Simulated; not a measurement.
Program: an electronic-structure code. Geometries: PBE0-D4/def2-TZVP. ΔE: electronic, gas phase. CBS: MP2 limit from def2 TZ/QZ plus the TZ coupled-cluster correction, frozen cores. Functionals use def2-TZVPP. For Br, Ga, Mg outer-core shells are correlated without core-valence functions, which leaves a few kJ/mol of doubt a bond. Scalar relativity is left out up to krypton. Each species was taken in one conformer, which may not be the lowest.

Reaction (redistribution): `C[CH](C)[MgH]` + `CC(C)[O][Ga]([Br])[O][SiH3]` → `C[CH](C)[Mg][CH](C)C` + `[OH][Ga]([Br])[O][SiH3]`

```json
{"level": "BHLYP", "ΔE (kJ/mol)": "-14.9"}
{"level": "LC-ωPBE", "ΔE (kJ/mol)": "-18.5"}
{"level": "HF/def2-TZVPP", "ΔE (kJ/mol)": "-2.7"}
{"level": "MP2/def2-TZVPP", "ΔE (kJ/mol)": "-25.9"}
```

(1) What does CCSD(T)/CBS give? (An estimate is asked.)

Largest T1 diagnostic among the species: 0.012.

Results:

(1) Computed: -26.0 kJ/mol. The listed levels differ from it by 11.1, 7.5, 23.3, 0.1 kJ/mol.

The D4 term adds +11.7 kJ/mol with B3LYP and +6.6 kJ/mol with PBE0; it sums over pairs of atoms, weighted by their polarisabilities, and B3LYP, whose exchange is more repulsive, gets the larger term. Leaving LDA and LC-ωPBE aside and taking each functional with its dispersion term where it has one, the values, not all of them listed here, spread over 26.7 kJ/mol, from B2PLYP to B97M-V. LDA lies +15.7 kJ/mol from PBE without D4. At CCSD(T), def2-SVP lies +23.4 kJ/mol from the extrapolated value and def2-TZVPP +8.3 kJ/mol.

B3LYP here is the variant with VWN-RPA as its local correlation; programs differ in this.

CCSD(T)/CBS has its own doubt, a few kJ/mol and more with outer-core shells, so smaller differences from it don't rank the levels.

Wall-clock times of runs on species here (9 to 21 atoms): LC-wPBE/def2-TZVPP single point (4 runs), 3.6 to 11 s each on 2 to 4 threads, plus one NVIDIA H100 GPU for 2 of the runs; PBE0-D4/def2-TZVP vibrational analysis (2 runs), 56 s to 5.2 min each on 2 to 4 threads, plus one NVIDIA H100 GPU for one of the runs. They ran on AMD EPYC 7R13 or Intel Xeon at 2.5 GHz (where recorded). Some hosts and some GPUs were shared with other jobs. The program was a development build.
